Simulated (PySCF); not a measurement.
Gas-phase reaction: CH3I + C3H4 (allene) ⇌ HI + C4H6 (cyclic)

Computed with PySCF (xtb for GFN2) and rigid-rotor harmonic-oscillator thermochemistry at 1 bar. † marks an energy on the PBE0/def2-TZVP geometry and frequencies; other levels use their own. All species are closed-shell singlets. I: scalar-relativistic def2 core potential, no spin-orbit coupling.

| level | ΔH°(298 K), kJ |
|---|---|
| GFN2-xTB | [?] |
| HF/def2-TZVP† | -4 |
| PBE/def2-TZVP† | [?] |
| PBE0/def2-QZVP† | -23 |
| r2SCAN/def2-TZVP† | [?] |
| ωB97M-V/def2-TZVP† | -18 |

Task: Some entries are withheld; supply them.

Result: 
- GFN2-xTB, ΔH°(298 K), kJ: -91
- PBE/def2-TZVP†, ΔH°(298 K), kJ: -10
- r2SCAN/def2-TZVP†, ΔH°(298 K), kJ: -6
